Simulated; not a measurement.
Values are calculated unless marked as measured or tabulated.
1s eigenvalue (eV) across the periodic table, ions of charge +2 in their NIST ground configurations, period by period with the f blocks last; some elements are not shown. Level of theory: scalar-relativistic Kohn-Sham, r2SCAN, spin-polarised, spherical densities, finite nucleus; open shells are filled with parallel spins first (spin-orbit coupling, left out, can overturn this in heavy ions); meta-GGA in the generalised Kohn-Sham scheme; Fermi nuclear charge, rms radius of each element as measured or else 0.836 A^(1/3) + 0.57 fm (a radial shooting solver on a logarithmic mesh with Libxc functionals).

Be -134.55  B -214.35  C -312.45  N -429.04  O -563.88  F -717.14  Ne -889.68
Mg -1289.3  Al -1542.5  Si -1819.2  P -2120.8  S -2445.9  Cl -2794.4  Ar -3167.0
K -3563.1  Ca -3982.8  Sc -4431.9  Ti -4905.0  V -5402.2  Cr -5923.7  Mn -6469.6  Fe -7041.2  Co -7637.4  Ni -8258.3  Cu -8904.2  Zn -9575.2  Ga -10280  Ge -11012  As -11773  Se -12562  Br -13377  Kr -14221
Rb -15091  Sr -15990  Zr -17881  Nb -18868  Mo -19884  Tc -20929  Ru -22003  Rh -23107  Pd -24240  Ag -25402  Cd -26595  In -27824  Sn -29085  Sb -30379  Te -31704  I -33062  Xe -34453
Cs -35876  Ba -37333  Lu -63330  Hf -65369  Ta -67453  W -69579  Re -71747  Os -73959  Ir -76216  Pt -78518  Au -80865  Hg -83259  Tl -85705  Pb -88199  Bi -90745  Po -93342  At -95991  Rn -98689
Fr -101440  Ra -104250  Lr -153920  Rf -157830  Db -161810  Sg -165890  Bh -170060  Hs -174320
La -38826  Ce -40340  Pr -41893  Nd -43480  Pm -45101  Sm -46757  Eu -48449  Gd -50184  Tb -51942  Dy -53743  Ho -55582  Er -57458  Tm -59374  Yb -61327
Ac -107130  Th -110050  Pa -113030  U -116060  Np -119170  Pu -122320  Am -125550  Cm -128850  Bk -132220  Cf -135650  Es -139150  Fm -142730  Md -146380  No -150110

Timing: 103 timed runs behind this needed 0.11 to 5.8 s of wall time each (median 0.29 s), on one thread (processor not recorded).
